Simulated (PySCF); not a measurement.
CH6AlCl2N, neutral, multiplicity 1.

```xyz
11

Al     0.1333    -0.3042     0.0000
Cl     0.2914     0.8571     1.7979
Cl     0.2914     0.8571    -1.7979
C      0.8771    -2.1025     0.0000
H      1.9789    -2.0649     0.0000
H      0.5789    -2.6773    -0.8929
H      0.5789    -2.6773     0.8929
N     -1.8960    -0.5122     0.0000
H     -2.2720    -0.0439    -0.8273
H     -2.2720    -0.0439     0.8273
H     -2.2244    -1.4788     0.0000
```
Charge 0, spin multiplicity 1.

The structure is a stationary point at PBE0-D3(BJ)/def2-SVP. The structure was generated by enumeration; whether it is a known compound was not checked.

Calculation: PBE/pcSseg-1 run with PySCF. Non-relativistic, no solvent.

Question: Give the absolute GIAO shielding of each atom: isotropic value and principal components (ppm). (An estimate is asked for; the answer gives what the named calculation found.)

Answer: 
```
atom  σ(iso)    σ11    σ22     σ33   span
----  ------  -----  -----  ------  -----
Al1    411.2  341.9  406.6   485.1  143.1
Cl2    921.9  845.9  889.5  1030.5  184.6
Cl3    921.9  845.9  889.5  1030.5  184.6
C4     191.0  186.0  193.2   193.9    8.0
H5      31.5   27.2   28.7    38.6   11.4
H6      31.9   27.6   29.4    38.8   11.3
H7      31.9   27.6   29.4    38.8   11.3
N8     215.0  201.8  217.2   226.0   24.2
H9      29.1   22.7   27.4    37.4   14.6
H10     29.1   22.7   27.4    37.4   14.6
H11     29.4   23.6   25.9    38.7   15.0
```
